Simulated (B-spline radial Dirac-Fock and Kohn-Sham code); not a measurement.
The computed values come from a radial atomic solver: Dirac-Fock energy differences between relaxed states, corrected for Breit and QED terms. Free neutral atoms up to Cf, the lines Kα1, Kβ1, Lα1, Lβ1, Lβ2, Lγ1, Lℓ and Mα1 where both subshells are closed (so no Lα of most 3d metals and no Mα of most lanthanides); Na, Y were not searched.

Question: Bi Lα1 is computed at 10837.5 eV. Which of the searched lines of other elements lie within 105 eV and could overlap it in an energy-dispersive spectrum?

Answer: Ac Lℓ at 10860.9 eV (+23); Ta Lγ1 at 10893.4 eV (+56); Ir Lβ2 at 10916.6 eV (+79).

Question: Pu Lα1 is computed at 14277.0 eV. Which of the searched lines of other elements lie within 126 eV and could overlap it in an energy-dispersive spectrum?

Answer: Tl Lγ1 at 14288.4 eV (+11); Rn Lβ1 at 14315.5 eV (+38); Sr Kα1 at 14163.5 eV (-113).
